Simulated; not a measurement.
Reactions of F2H2SSi (`F[SiH](F)S`).

Calculated with an electronic-structure code (gas phase, PBE0-D4/def2-TZVP geometries, no zero-point term in ΔE). CBS: MP2 limit from def2 TZ/QZ plus the TZ coupled-cluster correction, frozen cores. This one scheme is used for every species. Functionals use def2-TZVPP. Open shells (•) are unrestricted, without spin–orbit coupling. Elements past krypton have def2 core potentials. For Ge, In outer-core shells are correlated without core-valence functions, which leaves a few kJ/mol of doubt a bond. Scalar relativity is left out up to krypton. One conformer a species, not always the lowest.

| reaction | CCSD(T)/CBS(def2) (eV) |
| --- | --- |
| `F[SiH](F)S` + `CC(O)(F)CO` → `O[SiH](F)S` + `CC(O)(F)CF` | 0.40 |
| `F[SiH](F)S` + `Cl[Si](Cl)(Cl)[GeH3]` → `F[SiH](S)[GeH3]` + `F[Si](Cl)(Cl)Cl` | 0.17 |
| `F[SiH](F)S` + `CS[SiH3]` → `CS[SiH](F)S` + `F[SiH3]` | 0.10 |
| `F[SiH](F)S` + `[F][In]([O][SiH3])[O][SiH3]` → `F[SiH](F)O[SiH3]` + `[F][In]([SH])[O][SiH3]` | ? |
| `F[SiH](F)S` + `NC[O][ZnH]` → `N[SiH](F)S` + `FC[O][ZnH]` | 0.58 |
| `F[SiH](F)S` + `[CH3][AlH][OH]` → `[CH3][AlH][O][SiH](F)F` + H₂S | -0.95 |
| `F[SiH](F)S` + `OBCO` → `OC[SiH](F)F` + `OBS` | 0.10 |
| `F[SiH](F)S` + NH₃ → `N[SiH](F)F` + H₂S | -0.15 |
| `F[SiH](F)S` + `[CH3]`• → `F[SiH](F)[S]`• + CH₄ | ? |
| `F[SiH](F)S` + `CF` → `FC[SiH](F)S` + H–F | ? |

Fill in the missing values. (Best estimate.)

The calculation gave: `F[SiH](F)S` + `[F][In]([O][SiH3])[O][SiH3]` → `F[SiH](F)O[SiH3]` + `[F][In]([SH])[O][SiH3]`: -1.43 eV; `F[SiH](F)S` + `[CH3]`• → `F[SiH](F)[S]`• + CH₄: -0.71 eV; `F[SiH](F)S` + `CF` → `FC[SiH](F)S` + H–F: +1.69 eV.

Largest T1 diagnostic: 0.016, for `NC[O][ZnH]`.

Wall-clock times of runs on species here (2 to 13 atoms): PBE0-D4/def2-TZVPP single point (30 runs), 0.15 to 11 s each on 2 to 4 threads, plus one NVIDIA H100 GPU for 2 of the runs; PBE0-D4/def2-TZVP vibrational analysis (23 runs), 1.2 s to 4.4 min each on 2 to 4 threads. They ran on various AMD EPYC, Arm Neoverse and Intel Xeon processors (where recorded). Some hosts and some GPUs were shared with other jobs. The program was a development build.
